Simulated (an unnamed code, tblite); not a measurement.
Removing and adding an electron: SnCl(OMe)3 (C3H9ClO3Sn). The state is a singlet with charge 0. Geometry: PBE0-D4/def2-SVP. The unnamed code, gas phase; energy differences of separate SCF runs; the oxidised species was run as a doublet alone; the reduced species was run as a doublet alone.

```xyz
17

Sn    0.014    0.014    0.005
Cl    1.433    1.755   -0.670
O     1.102   -1.515    0.568
C     2.163   -1.354    1.479
H     2.871   -0.561    1.176
H     2.719   -2.304    1.516
H     1.808   -1.129    2.501
O    -1.130   -0.500   -1.501
C    -0.578   -0.775   -2.766
H     0.076    0.038   -3.133
H    -1.411   -0.883   -3.479
H     0.002   -1.716   -2.776
O    -1.098    0.629    1.497
C    -1.833    1.826    1.399
H    -1.206    2.691    1.118
H    -2.268    2.034    2.390
H    -2.664    1.751    0.674
```

In the def2 sets Sn takes a core potential; there is no spin–orbit coupling. The xTB rows come from tblite.

```tsv
level	−HOMO (eV)	vertical IE (eV)	−LUMO (eV)	vertical EA (eV)	HOMO–LUMO gap (eV)	IE − EA (eV)	remarks
GFN1-xTB	12.77	15.02	9.41	6.87	3.36	8.15	–
GFN2-xTB	11.79	14.00	8.65	6.17	3.14	7.83	–
PBE-D4/def2-SVP	6.43	–	2.84	0.19	3.58	–	HOMO above zero (-1 doublet)
PBE0-D4/def2-SVP	8.11	–	1.94	0.14	6.18	–	HOMO above zero (-1 doublet)
PBE0-D4/def2-TZVP	8.24	9.91	2.11	–	6.13	–	–
```

Run but left out: LDA (SPW92)/def2-TZVP, PBE-D4/def2-TZVP (charge +1 doublet: an occupied level 0.01 to 0.04 eV above an empty one).   A HOMO above zero means that the electron is unbound at that level or that self-interaction error raises the level; the energy of removing that electron tells which. Raw xTB energy differences between charge states are shifted by several eV; the methods need an empirical correction for them. Sets without diffuse functions give affinities that are too small.

Wall times with 17 atoms in the input: PBE-D4/def2-SVP single point in the unnamed code (2 runs), 3.7 to 6.5 s each on 4 threads; PBE0-D4/def2-SVP single point in the unnamed code (2 runs), 7 to 11 s each on 4 threads; PBE0-D4/def2-TZVP single point in the unnamed code (2 runs), 16 s to 3.1 min each on 4 threads. They ran on Intel Xeon at 2.5 GHz. The hosts were shared, and the unnamed code was a development build.
